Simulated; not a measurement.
Results at the PBE0-D4/def2-TZVP geometry: LUMO energy (ωB97M-V/def2-TZVPP) -0.55 eV; HOMO energy (PBE/def2-TZVPP) -5.77 eV; size of the dipole moment (B3LYP/def2-TZVPP) 2.61 D.

Each molecule was computed in one conformer, which needn't be the lowest.

(1) Which molecule gave them?
A. `O[BH][Al]([SiH3])[SiH3]`
B. `[CH3][SnH2][SiH2]O`
C. `C=C(O)OC=S`
D. `Cl[SiH]1CN1`

## Answers

(1) A. The others give `[CH3][SnH2][SiH2]O`: 1.14, -6.19, 0.83; `C=C(O)OC=S`: 0.33, -5.42, 4.47; `Cl[SiH]1CN1`: 1.80, -5.77, 0.48.

B3LYP here is the variant with VWN-RPA as its local correlation; programs differ in this.

Wall time of a run on species here: PBE0-D4/def2-TZVP vibrational analysis, 2.3 min. It ran on 2 threads of Intel Xeon Platinum 8259CL. Shared host; development build.
